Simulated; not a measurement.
Ionisation ladder of barium, from Ba I to Ba III. Each ion is in the ground configuration listed by NIST, and IE = E(next ion) - E(this ion). All-electron calculation, scalar-relativistic Kohn-Sham, PBE, spin-polarised, spherical densities, point nucleus; open shells are filled with parallel spins first (spin-orbit coupling, left out, can overturn this in heavy ions). Program: a radial shooting solver on a logarithmic mesh with Libxc functionals.

| species | configuration | E (hartree) | IE, Delta-SCF (eV) | -e(HOMO) (eV) | HOMO | IE, NIST (eV) | kind | error (eV) |
|---|---|---|---|---|---|---|---|---|
| Ba I | [Xe] 6s2 | -8135.5648 | 5.206 | 3.230 | 6s | 5.212 | exp. | -0.006 |
| Ba II | [Xe] 6s1 | -8135.3735 | 10.138 | 7.866 | 6s up | 10.004 | exp. | +0.134 |
| Ba III | [Xe] | -8135.0009 | 36.248 | 30.907 | 5p | 35.844 | exp. | +0.404 |

Reference values: NIST Atomic Spectra Database (exp. = measured, semi-emp. = semi-empirical, theory = theoretical value adopted there). The ionisation energy per charge of the ion left behind rises most, in proportion, at Ba III ([Xe]), from 5.069 to 12.083 eV. Against the entries that are not theoretical the mean signed error is +0.8 % and the largest +1.3 %. Open shells are spherical and high-spin; term and fine-structure splittings are not resolved. Spin-orbit splitting is averaged out at the scalar-relativistic level.

Cost: 4 timed runs behind this took 0.22 to 2.9 s of wall time each, on one thread (processor not recorded).
